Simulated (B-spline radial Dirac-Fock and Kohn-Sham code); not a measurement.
**Cm⁶⁵⁺: scattering cross sections and density moments**

System: Cm⁶⁵⁺, [Ar] 3d10 4s2 4p1.

Input of the calculation (task.json; shells as n, l, electrons):

```json
{"items": [{
  "Z": 96,
  "q": 65,
  "cfg": [[1, 0, 2], [2, 0, 2], [2, 1, 6], [3, 0, 2], [3, 1, 6], [3, 2, 10], [4, 0, 2], [4, 1, 1]],
  "A": 247,
  "rrms": 5.8153,
  "do": ["scatter"],
  "s": [0.0, 0.06, 0.08, 0.09, 0.11, 0.14, 0.17, 0.2, 0.24, 0.29, 0.36, 0.43, 0.52, 0.63, 0.76, 0.92, 1.12, 1.35, 1.63, 1.97, 2.38, 2.88, 3.49],
  "pz": [0, 0.1, 0.2, 0.3, 0.4, 0.5, 0.6, 0.8, 1.0, 1.2, 1.4, 1.6, 1.8, 2.0, 2.5, 3.0, 4.0, 5.0, 7.0, 10.0, 15.0, 20.0, 30.0, 40.0, 60.0, 100.0],
  "hv_scatter": [1000, 2000, 5000, 17479.3, 20000, 30000, 50000, 1000000]
}]}
```

Run with: `python xray_run.py task.json out`

Level of theory: Dirac-Fock orbitals of the configuration average with a finite nucleus; an atomic code on a B-spline grid.

| Item | Value |
| --- | --- |
| Sum of ⟨r⟩ | 3.619 bohr |
| Sum of ⟨r²⟩ | 0.6419 bohr² |
| Sum of ⟨1/r⟩ | 696.40 per bohr |
| Langevin diamagnetic susceptibility | -0.508 × 10⁻⁶ cm³/mol |
| Lamb shielding (α²/3)Σ⟨1/r⟩ | 12360 ppm |

Coherent scattering is the Thomson cross section weighted by f₀², without anomalous dispersion; incoherent scattering is Klein-Nishina weighted by S. The Lamb formula is the non-relativistic shielding expression. Electron correlation is left out. A dash stands where the photon energy is too low for the impulse approximation behind that column.

```
hν (keV)  coherent (b)  incoherent (b)  incoherent per electron (b)
       1         638.7               –                            –
       2         636.8               –                            –
       5         623.8               –                            –
 17.4793         491.4               –                            –
      20         459.1           2.676                       0.0863
      30         343.1           4.250                        0.137
      50         195.8           6.571                        0.212
    1000         1.282           6.323                        0.204
```

Incoherent scattering overtakes coherent scattering between 50 and 1000 keV.
